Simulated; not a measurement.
Geometry optimisation, DFT r2SCAN-D3(BJ), scalar-relativistic, plane waves, PAW.

input.yaml

```yaml
accuracy: low
crystal:
  lattice:
    - [6.628223, 0.0, 0.0]
    - [0.0, 6.628223, 0.0]
    - [0.0, 0.0, 6.628223]
  atoms:
    - { symbol: O, position: [0.9425454, 0.2637219, 0.1385719] }
    - { symbol: H, position: [0.9470666, 0.2938423, 0.2814898] }
    - { symbol: H, position: [1.0618716, 0.3288167, 0.0849331] }
    - { symbol: O, position: [0.1118663, 0.7238824, 1.0564273] }
    - { symbol: H, position: [0.1081264, 0.8384711, 0.9658257] }
    - { symbol: H, position: [0.1153536, 0.6082883, 0.9671017] }
    - { symbol: O, position: [0.0726832, 0.1096961, 0.6690333] }
    - { symbol: H, position: [0.0660788, 0.0005624, 0.5720827] }
    - { symbol: H, position: [-0.018051, 0.0678109, 0.7756454] }
    - { symbol: O, position: [0.4488545, 0.1420105, 0.6882372] }
    - { symbol: H, position: [0.4622284, 0.146094, 0.5427804] }
    - { symbol: H, position: [0.471324, 0.001594, 0.7218753] }
    - { symbol: O, position: [0.5268623, 0.4697636, 0.5394471] }
    - { symbol: H, position: [0.5452527, 0.5822133, 0.6309353] }
    - { symbol: H, position: [0.6619819, 0.4399487, 0.4924686] }
    - { symbol: O, position: [0.4213654, 0.1927139, 0.0976343] }
    - { symbol: H, position: [0.5585938, 0.2417644, 0.086881] }
    - { symbol: H, position: [0.41525, 0.0833125, 0.0009537] }
    - { symbol: Na, position: [0.635805, 0.6203404, 0.0553127] }
    - { symbol: Cl, position: [0.04911, 0.562158, 0.5360534] }
basis:
  ecutwfc: 500.0
kpoints:
  mp_grid: { grid: [1, 1, 1] }
hamiltonian:
  xc: r2scan
  dispersion: d3bj
scf:
  occupations: { method: fermi_dirac, width: 0.05 }
  lower_state_search: "off"
relax:
  f_tol: 0.3
  max_steps: 15
  adjacent_minimum: "off"
```

Command:

```bash
$ dft run input.yaml --threads 1 --pin off --max-ram 3072MiB --backend cpu --events-out ev --progress --plain --runs-dir out
```

**Question.** Where does it end, and by what steps?

**Answer.** The run ended unconverged. Limits of this set-up: coarse k mesh, low accuracy level. After 14 steps the energy has fallen by 4.758 eV; H14 moved furthest, 1.59 Å. Joined: O1–Na19, O4–Na19, O13–Na19, O16–Na19.

| step | energy less start (eV) | largest force component (eV/Å) | accepted |
| --- | --- | --- | --- |
| 0 | 0.0000 | 1.291 | yes |
| 1 | -1.0750 | 1.896 | yes |
| 2 | -1.7962 | 2.425 | yes |
| 3 | -2.5275 | 2.683 | yes |
| 4 | -3.1840 | 1.476 | yes |
| 5 | -3.5074 | 0.786 | yes |
| 6 | -3.7531 | 1.254 | yes |
| 7 | -3.9470 | 1.358 | yes |
| 8 | -4.1034 | 1.096 | yes |
| 9 | -4.2246 | 1.143 | yes |
| 10 | -4.3555 | 0.682 | yes |
| 11 | -4.4608 | 0.662 | yes |
| 12 | -4.5696 | 1.163 | yes |
| 13 | -4.6767 | 1.140 | yes |
| 14 | -4.7577 | 1.529 | yes |

```xyz
20
Lattice="6.6282 0.0000 0.0000 0.0000 6.6282 0.0000 0.0000 0.0000 6.6282" Properties=species:S:1:pos:R:3
O 6.494 1.828 1.601
H 6.632 2.314 2.438
H 7.361 1.817 1.175
O 0.506 4.580 7.017
H 0.588 5.490 6.665
H 0.589 4.100 6.140
O 0.528 0.024 4.972
H 0.117 -0.725 4.506
H -0.048 0.780 4.809
O 3.135 0.686 4.311
H 3.161 1.422 3.676
H 2.190 0.455 4.413
O 3.536 3.098 2.723
H 2.739 3.621 2.872
H 4.196 3.391 3.397
O 3.529 1.907 0.046
H 3.777 1.223 0.688
H 3.435 1.421 -0.810
Na 5.053 3.490 0.777
Cl -0.487 3.600 4.226
```

Run time: 3.2 min on 1 thread of Arm Neoverse V1, with other jobs on the host, peak memory 0.59 GiB.
